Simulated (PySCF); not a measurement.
A GIAO shielding run with PySCF 2.14 (density fitting, non-relativistic, gas phase) on `InChI=1S/C5H14FNSi/c1-5(2,7-3)4-8-6/h7H,4,8H2,1-3H3`:

```
$ OMP_NUM_THREADS=1 python probes_run.py task.json out

{"job": {"kind": "nmr", "xc": "PBE0", "basis": "pcSseg-1"}, "charge": 0, "multiplicity": 1}
C      1.660758     1.016341     0.991056
N      0.613654     0.019408     1.074927
C      0.105879    -0.543162    -0.175183
C      1.204201    -1.179988    -1.045511
C     -0.904029    -1.625391     0.217641
C     -0.607883     0.561743    -0.965287
Si    -1.835783     1.584647     0.061716
F     -3.290015     0.895394    -0.111486
H      2.603709     0.649795     0.560981
H      1.313043     1.860223     0.398264
H      1.864845     1.374212     1.999914
H      0.924876    -0.738909     1.674151
H      1.906404    -0.428830    -1.400681
H      1.754642    -1.928026    -0.476283
H      0.760420    -1.666172    -1.910843
H     -1.652906    -1.208360     0.885160
H     -1.403135    -2.019863    -0.663404
H     -0.406130    -2.448554     0.727599
H      0.139362     1.223436    -1.405438
H     -1.131878     0.099113    -1.803772
H     -1.617480     1.613543     1.494840
H     -2.012965     2.908784    -0.529996
```

Hardware: 1 thread of an Arm Neoverse V1, shared host. The job also computes population analyses, field gradients.

(1) How large is the calculation?

(2) How long does it take, and how much memory does it need?

Results:

(1) 74 electrons, 213 basis functions and 1121 auxiliary functions.

(2) 57 s of wall time, with 13 SCF cycles and 4 response iterations; peak memory 0.97 GiB. Times on a shared host scatter by some tens of per cent.
